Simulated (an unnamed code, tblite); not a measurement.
Cost and result up the ladder for (Me2Ga-mu-SbH2)2 (C₄H₁₆Ga₂Sb₂) (24 atoms). Charge 0, multiplicity 1. Geometry: r2SCAN-D4/def2-SVP.

```tsv
atom	x (Å)	y (Å)	z (Å)
Ga1	0.956	0.899	-0.387
C2	0.195	2.353	-1.490
C3	2.854	0.752	0.151
Sb4	0.504	-1.567	-1.885
Ga5	-1.055	-0.813	0.313
C6	-2.759	-0.119	-0.411
C7	-0.853	-2.496	1.333
Sb8	-0.095	1.211	2.188
H9	0.206	3.304	-0.931
H10	0.807	2.486	-2.397
H11	-0.841	2.152	-1.804
H12	3.480	0.640	-0.750
H13	3.181	1.663	0.679
H14	3.035	-0.115	0.803
H15	1.328	-0.295	-2.697
H16	1.941	-2.060	-1.091
H17	-3.523	-0.119	0.383
H18	-3.120	-0.765	-1.229
H19	-2.670	0.908	-0.799
H20	0.197	-2.701	1.593
H21	-1.245	-3.350	0.757
H22	-1.430	-2.426	2.269
H23	-1.687	0.608	2.431
H24	0.594	-0.149	2.970
```

The unnamed code on 4 threads of Arm Neoverse V2 on a shared host; xTB runs through tblite. Times are rough, summed over both states, and most runs start from the orbitals of an earlier one. PBE0-D4/def2-SVP serves as the yardstick here, not as an exact answer. The other state is a triplet.

In the def2 sets Sb takes a core potential; there is no spin–orbit coupling. The xTB rows come from tblite.

xTB has no spin-polarisation term.

```csv
level,functions,wall time
GFN1-xTB,84,-
GFN2-xTB,68,-
PBE-D4/def2-SVP,252,14 s
PBE0-D4/def2-SVP,252,33 s
```

Q: Estimate what each level gives for the vertical triplet (eV).

A: 
| level | vertical triplet (eV) | difference from PBE0-D4/def2-SVP (eV) |
| --- | --- | --- |
| GFN1-xTB | 3.54 | 0.27 |
| GFN2-xTB | 2.59 | -0.68 |
| PBE-D4/def2-SVP | 3.18 | -0.09 |
| PBE0-D4/def2-SVP | 3.27 | 0.00 |
